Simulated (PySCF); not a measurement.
Work out the structure from these simulated measurements.

Formula: C5H11NO.

| Item | Value |
| --- | --- |
| UV, strongest line | among the 10 lowest singlet transitions: S3 at 6.85 eV (181 nm, f = 0.176) [TDDFT CAM-B3LYP/def2-SVPD] |
| Couplings | largest of the computed one-bond spin–spin couplings (means over like bonds): 13C–1H +194.3, 13C–1H +142.4 (×2), 13C–1H +139.1 (×2), 13C–1H +133.6 (×3), 13C–1H +133.2 (×3), 13C–13C +39.3, 13C–13C +38.9, 17O–13C +28.7 Hz [B3LYP/pcJ-1, spin–dipole term left out] |
| 1H NMR | chemical shifts (computed TMS as zero) by class: 7.81 (1 H), 3.26 (2 H), 3.02 (2 H), 1.02 (3 H), 0.99 (3 H) ppm [GIAO KT3/pcSseg-1] |
| Valence photoelectron | vertical ionisation energy: 9.13 eV [ΔSCF CAM-B3LYP/def2-SVPD] |
| Polarisability | 74.1 au [CAM-B3LYP/def2-SVPD] |
| Dipole | 4.21 D [CAM-B3LYP/def2-SVPD] |
| Rotational structure | rotational constants A, B, C: 3.099, 2.119, 1.439 GHz [PBE0-D3(BJ)/def2-SVP] |
| 13C NMR | chemical shifts (computed TMS as zero) by class: 148.3 (1 C), 41.5 (1 C), 36.7 (1 C), 16.7 (1 C), 14.1 (1 C) ppm [GIAO KT3/pcSseg-1] |
| UV, first state | lowest singlet excitation: 5.71 eV (217 nm, f = 0.001) [TDDFT CAM-B3LYP/def2-SVPD] |

Electronic properties: PySCF, gas phase, density fitting. Levels stand in brackets. Isolated species at its PBE0-D3(BJ)/def2-SVP geometry (one conformer only). NMR values are class means; diastereotopic atoms form classes of their own.

Question: Propose a structure and show how it fits.

Answer: Numbering: `[CH3:1][CH2:2][N:3]([CH:4]=[O:5])[CH2:6][CH3:7]`. Its formula, C5H11NO, gives 1 degree of unsaturation: 0 rings and 1 π bond in the structure found. 5 carbons fall into 5 classes; from least to most shielded: amide carbonyl carbon [C4] (148.3 ppm), sp3 carbon bound to nitrogen [C6] (41.5 ppm), sp3 carbon bound to nitrogen [C2] (36.7 ppm), methyl carbon [C7] (16.7 ppm), methyl carbon [C1] (14.1 ppm). Hydrogen classes from least to most shielded: 1 H on an amide carbonyl carbon, C4 (7.81 ppm), 2 H on an sp3 carbon bound to nitrogen, C2 (3.26 ppm, a mean of values up to 1.6 ppm apart in this geometry), 2 H on an sp3 carbon bound to nitrogen, C6 (3.02 ppm), 3 H on a methyl carbon, C7 (1.02 ppm, a mean of values up to 0.6 ppm apart in this geometry), 3 H on a methyl carbon, C1 (0.99 ppm). The couplings run between: +194.3 Hz, amide carbonyl carbon [C4] and its hydrogen; +142.4 Hz, sp3 carbon bound to nitrogen [C2] and its hydrogen (with 1 like pair); +139.1 Hz, sp3 carbon bound to nitrogen [C6] and its hydrogen (with 1 like pair); +133.6 Hz, methyl carbon [C1] and its hydrogen (with 2 like pairs); +133.2 Hz, methyl carbon [C7] and its hydrogen (with 2 like pairs); +39.3 Hz, methyl carbon [C7] and sp3 carbon bound to nitrogen [C6]; +38.9 Hz, methyl carbon [C1] and sp3 carbon bound to nitrogen [C2]; +28.7 Hz, amide oxygen [O5] and amide carbonyl carbon [C4]. The first electron is taken from the HOMO, whose largest Löwdin shares are 0.41 on the amide nitrogen, 0.24 on the amide oxygen, 0.07 on the amide carbonyl carbon and 0.06 on an sp3 carbon bound to nitrogen. The optimised geometry has point group C1 and is an asymmetric top. Structure: `CCN(CC)C=O`. Computed isomers that give other values at the same levels: `CNC(=O)C(C)C` (rotational constant A: 4.735 GHz; this holds for the one conformer computed); `CCCC(=O)NC` (rotational constant A: 8.210 GHz; this holds for the one conformer computed); `CCCNC(C)=O` (rotational constant A: 4.639 GHz; this holds for the one conformer computed). The assignments are read from this structure; whether some other isomer fits the data as well wasn't checked.

The values belong to the conformer `[CH3:1][CH2:2][N:3]([CH:4]=[O:5])[CH2:6][CH3:7]`: C1–C2–N3–C4 93°, C2–N3–C4–O5 1°, C2–N3–C6–C7 -79°.

Wall times with 18 atoms in the input: KT3/pcSseg-1 NMR shielding, 50 s; PBE0-D3(BJ)/def2-SVP geometry optimisation (4 runs), 49 s to 2.5 min each; B3LYP/pcJ-1 indirect spin-spin coupling, 2.1 min; TDDFT CAM-B3LYP/def2-SVPD, 4.8 min. They ran on one thread of Arm Neoverse V1 (where recorded). Each time covers all that its run computed. Some hosts were shared with other jobs.
